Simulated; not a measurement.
Gas-phase electronic energies from the program, PBE0-D4/def2-TZVP geometries. CCSD(T)/CBS adds triple-zeta CCSD(T) − MP2 to the extrapolated MP2 energy (def2 sets, frozen cores). DFT in def2-TZVPP. B3LYP here is the variant with VWN-RPA as its local correlation; programs differ in this. Elements past krypton have def2 core potentials. For Br, Te outer-core shells are correlated without core-valence functions, which leaves a few kJ/mol of doubt a bond. Scalar relativity is left out up to krypton. One conformer a species, not always the lowest.

Consider the ligand exchange at the Si–Br bond: `C=N[SiH2]Br` + H₂Te → `C=N[SiH2][TeH]` + HBr.

```csv
level,ΔE (kJ/mol),difference from CCSD(T)/CBS
PBE-D4,16.4,-8.0
r2SCAN-D4,24.3,-0.1
PBE0-D4,20.8,-3.6
B3LYP-D4,24.2,-0.2
ωB97X-V,29.1,4.7
ωB97M-V,29.3,4.9
B2PLYP,28.3,3.9
PBE,19.7,-4.7
r2SCAN,25.1,0.7
PBE0,23.8,-0.6
B3LYP,29.6,5.2
HF/def2-TZVPP,43.4,19.0
MP2/def2-TZVPP,24.0,-0.4
SCS-MP2/def2-TZVPP,28.3,3.9
CCSD/def2-TZVPP,29.8,5.4
CCSD(T)/def2-TZVPP,26.7,2.3
HF/def2-QZVPP,43.6,19.2
MP2/def2-QZVPP,22.8,-1.6
SCS-MP2/def2-QZVPP,27.1,2.7
HF/CBS(def2),43.6,19.2
MP2/CBS(def2),21.7,-2.7
CCSD/CBS(def2),27.5,3.1
CCSD(T)/CBS,24.4,0
```

Largest T1 diagnostic among the species: 0.013.

In def2-TZVPP, CCSD(T) changes the Hartree–Fock value by −16.7 kJ/mol (the triples alone add −3.1 kJ/mol) and MP2 changes it by −19.4 kJ/mol. The D4 term adds −5.3 kJ/mol with B3LYP and −3.0 kJ/mol with PBE0; it sums over pairs of atoms, weighted by their polarisabilities, and B3LYP, whose exchange is more repulsive, gets the larger term. From PBE to PBE0 (25 % exact exchange), in def2-TZVPP and without D4, ΔE moves by +4.1 kJ/mol.

CCSD(T)/CBS has its own doubt, a few kJ/mol and more with outer-core shells, so smaller differences from it don't rank the levels.

Wall-clock times of runs on species here (2 to 9 atoms): PBE-D4/def2-TZVPP single point (4 runs), 0.3 to 3.6 s each; r2SCAN-D4/def2-TZVPP single point (4 runs), 0.6 to 7 s each; wB97M-V/def2-TZVPP single point (4 runs), 0.95 to 13 s each; CCSD(T)/def2-TZVPP single point (4 runs), 0.75 s to 1.7 min each. They ran on 2 to 4 threads of various AMD EPYC, Arm Neoverse and Intel Xeon processors (where recorded). Some hosts were shared, so the times are rough. The program was a development build.
